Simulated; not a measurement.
Reactions of `CBI`.

Isolated molecules relaxed with PBE0-D4/def2-TZVP; ΔE leaves out vibrations. CBS: MP2 limit from def2 TZ/QZ plus the TZ coupled-cluster correction, frozen cores. This one scheme is used for every species. Double bonds are as drawn, so ΔE can hold a change between cis and trans. Functionals use def2-TZVPP. Elements past krypton have def2 core potentials. For Ga, Ge, I, Sn outer-core shells are correlated without core-valence functions, which leaves a few kJ/mol of doubt a bond. Scalar relativity is left out up to krypton. Each species was taken in one conformer, which may not be the lowest. Close contacts that the SMILES don't draw, and that count in the energies: I···B 2.66 Å in `BB(C)I`.

| reaction | ωB97M-V (kcal/mol) | CCSD(T)/CBS(def2) (kcal/mol) |
| --- | --- | --- |
| `CBI` + `B[SiH2]F` → `BBC` + `F[SiH2]I` | -6.8 | -5.1 |
| `CBI` + `O=CO` → `CBOC=O` + HI | -8.7 | -7.2 |
| `CBI` + `O/C=C\F` → `CB/C(F)=C\O` + HI | 10.6 | 13.5 |
| `CBI` + `NCF` → `CBNCF` + HI | -14.4 | -12.6 |
| `CBI` + `CCS[SiH3]` → `CBSCC` + `[SiH3]I` | -12.7 | -12.0 |
| `CBI` + `[SiH3][N]([SiH3])[GeH3]` → `CBN([SiH3])[SiH3]` + `[GeH3][I]` | -27.4 | -25.0 |
| `CBI` + `F[CH2][SnH2][SiH3]` → `FCBI` + `[CH3][SnH2][SiH3]` | -2.0 | -2.2 |
| `CBI` + `BB[SiH2]C` → `BB(C)I` + `B[SiH2]C` | 3.5 | 2.5 |
| `CBI` + `[CH3][SnH2][GaH2]` → `C[BH][SnH2][GaH2]` + `CI` | 26.1 | 25.8 |
| `CBI` + `C=NC(C)(F)F` → `C=NBI` + `CC(C)(F)F` | -23.1 | -22.9 |

Largest T1 diagnostic: 0.016, for `O=CO`.

Wall-clock times of runs on species here (2 to 15 atoms): PBE0-D4/def2-TZVPP single point (29 runs), 0.35 to 12 s each on 2 to 4 threads, plus one NVIDIA H100 GPU for 2 of the runs; PBE0-D4/def2-TZVP vibrational analysis (24 runs), 3.6 s to 6.6 min each on 2 to 4 threads, plus one NVIDIA H100 GPU for 2 of the runs. They ran on various AMD EPYC, Arm Neoverse and Intel Xeon processors (where recorded). Some hosts and some GPUs were shared, so the times are rough. The program was a development build.
